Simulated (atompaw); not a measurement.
**Pseudopotential generation for silicon (Si): PAW (atompaw), PBEsol, non-relativistic.**

atompaw 4.2.0.5 input, output lines left out:

```
Si 14
GGA-PBESOL loggrid 1500 logderivrange -3 5 201
3 3 0 0 0 0
3 1 1.5
0 0 0
c
c
v
c
v
2
1.80 1.75 1.55 1.40
y
0.35
n
y
0.15
n
y
-0.1
y
0.25
n
custom rrkj gramschmidtortho besselshape
bessel
1.80
1.80
1.80
1.60
1.80
1.80
```

All-electron outer shells of the reference configuration (PBEsol, non-relativistic, ld1.x):

```
shell  level (eV)  outermost node (bohr)  outermost maximum (bohr)
   3s      -14.63                   0.72                      1.77
   3p       -7.66                   0.72                      2.09
```

Question: Estimate the cutoffs (Ry, on a coarse ladder) from which the occupation-weighted sum of valence levels, in a spherical-Bessel basis at the reference potential, stays within 10 and 1 mRy of its value at 400 Ry.

Answer: 10 Ry and 15 Ry.

Question: Does the potential have ghost states?

Answer: No extra level below or beside the all-electron valence levels (s, p, d, f tested).

Question: Is the overlap operator S = 1 + Σ q|β⟩⟨β| positive definite (Bessel basis up to 400 Ry)?

Answer: Yes: its lowest eigenvalue is 0.46 (s channel).

Run time: the atompaw run behind this took 0.38 s on one thread (processor not recorded).
